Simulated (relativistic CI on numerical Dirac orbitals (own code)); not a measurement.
Slater and spin-orbit integrals, Db XXXIV

Method of calculation: Dirac-Coulomb-Breit CI, KLI orbitals optimised for each configuration, a model potential for QED, unscaled Slater integrals (own radial code, finite nucleus).

Slater integrals F^k, G^k are unscaled and averaged over j, outside the closed core [Kr] 4d10 4f14; ζ comes from projecting the Hamiltonian with its Breit term on Σ l·s of the shell.

- 5s²5p⁶5d⁴: F^2(5d,5d) = 175950, F^4(5d,5d) = 121980, ζ(5d) = 85096 cm⁻¹; <r>(5d) = 0.5896, <r^2>(5d) = 0.391 (bohr units).
- 5s²5p⁶5d³5f: F^2(5d,5d) = 175950, F^4(5d,5d) = 121970, ζ(5d) = 85293, F^2(5d,5f) = 167760, F^4(5d,5f) = 115060, G^1(5d,5f) = 207060, G^3(5d,5f) = 133740, G^5(5d,5f) = 98174, ζ(5f) = 14989 cm⁻¹; <r>(5d) = 0.5895, <r^2>(5d) = 0.3909, <r>(5f) = 0.6263, <r^2>(5f) = 0.4446 (bohr units).
- 5s²5p⁵5d⁵: ζ(5p) = 849990, F^2(5d,5d) = 176030, F^4(5d,5d) = 122030, F^2(5p,5d) = 181350, G^1(5p,5d) = 223370, G^3(5p,5d) = 143050, ζ(5d) = 85401 cm⁻¹; <r>(5p) = 0.5414, <r^2>(5p) = 0.3288, <r>(5d) = 0.5893, <r^2>(5d) = 0.3906 (bohr units).

Q: Give the Racah parameters of the d shell in 5s²5p⁶5d⁴.

A: B = F²/49 − 5F⁴/441 = 2208 cm⁻¹ and C = 35F⁴/441 = 9681 cm⁻¹.

Averages of the first 10 configurations, taken without configuration mixing, which lowers the lowest level and can move excited configurations by several eV; other configurations of the list can lie among them:

```csv
Configuration,Parity,States,Average energy above the lowest level (eV)
5s²5p⁶5d⁴,even,210,65.7
5s²5p⁶5d³5f,odd,1680,261.3
5s²5p⁵5d⁵,odd,1512,283.5
5s²5p⁶5d³5g,even,2160,440.2
5s²5p⁶5d³6s,even,240,295.7
5s5p⁶5d⁵,even,504,491.5
5s²5p⁶5d²5f6s,odd,1260,492.6
5s²5p⁶5d³6p,odd,720,385.7
5s5p⁶5d⁴5f,odd,5880,685.9
5s²5p⁶5d²6s6p,odd,540,617.3
```

The run behind this took 2.8 s (wall time) on one thread of Intel Xeon Platinum 8375C (Ice Lake). The host was shared, so the time is rough.
